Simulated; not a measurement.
The gradient vanishes at this geometry of H5Si2 (point group Cs).

```xyz
7

Si     1.3438    -0.0224     0.3451
Si    -0.9609     0.1211     0.0115
H      2.1616     0.8378    -0.5697
H      1.8886    -1.4184     0.3498
H     -1.6580    -0.6873     1.0596
H     -1.3850     1.5500     0.1389
H     -1.3900    -0.3809    -1.3353
```
Charge 0, spin multiplicity 2.

**Question.** Is this stationary point a minimum or a saddle point for PBE/def2-TZVP, unrestricted? Give the evidence from the Hessian.

**Answer.** Minimum. Vibrational wavenumbers (cm⁻¹): 124, 362, 371, 421, 553, 605, 825, 890, 902, 904, 2132, 2136, 2159, 2162, 2173. At this point <S²> = 0.75.
